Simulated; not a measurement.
Species: Ca11+. Configuration: [He] 2s2 2p5. All-electron calculation, Dirac Kohn-Sham, PBE, spin-unpolarised, spherical densities, finite nucleus; open shells fill j = l - 1/2 first; Fermi nuclear charge, rms radius 3.4776 fm. Program: a radial shooting solver on a logarithmic mesh with Libxc functionals.

Normalised radial functions P(r) = r R(r) (large component), r in bohr:

r	2s1/2	2p1/2	3s1/2
0.003129	0.1593	0.0033	0.0743
0.003914	0.1957	0.0049	0.0912
0.004897	0.2394	0.0073	0.1116
0.006127	0.2912	0.0109	0.1358
0.007665	0.3521	0.0164	0.1641
0.009589	0.4220	0.0246	0.1967
0.012	0.5006	0.0369	0.2332
0.01513	0.5887	0.0560	0.2741
0.01893	0.6762	0.0834	0.3145
0.02368	0.7586	0.1233	0.3523
0.02963	0.8248	0.1804	0.3821
0.03706	0.8587	0.2608	0.3960
0.04637	0.8397	0.3709	0.3841
0.05801	0.7439	0.5168	0.3348
0.07258	0.5485	0.7022	0.2370
0.0908	0.2390	0.9248	0.0844
0.1136	-0.1800	1.1724	-0.1185
0.1421	-0.6735	1.4188	-0.3494
0.1778	-1.1702	1.6231	-0.5622
0.2224	-1.5685	1.7338	-0.6884
0.2783	-1.7645	1.7035	-0.6517
0.3482	-1.6968	1.5123	-0.4002
0.4356	-1.3873	1.1865	0.0524
0.5493	-0.9295	0.7866	0.6158
0.6872	-0.5083	0.4373	1.0565
0.8597	-0.2146	0.1924	1.2093
1.076	-0.0657	0.0629	1.0231
1.346	-0.0135	0.0142	0.6418
1.684	-0.0017	0.0020	0.2889
2.106	-0.0001	0.0002	0.0879
2.635	0.0000	0.0000	0.0166

2s1/2: eigenvalue -702.25 eV, 1 radial node at r = 0.104 bohr, <r> = 0.352 bohr, 90 % of the charge inside 0.545 bohr. 2p1/2: eigenvalue -631.44 eV, 0 radial nodes, <r> = 0.311 bohr, 90 % of the charge inside 0.509 bohr. 3s1/2 (empty): eigenvalue -254.30 eV, 2 radial nodes at r = 0.100, 0.426 bohr, <r> = 0.906 bohr, 90 % of the charge inside 1.32 bohr.

Run time: the calculation behind this needed 0.07 s on one thread of Arm Neoverse N1. The host was shared with other jobs, which can slow a run.
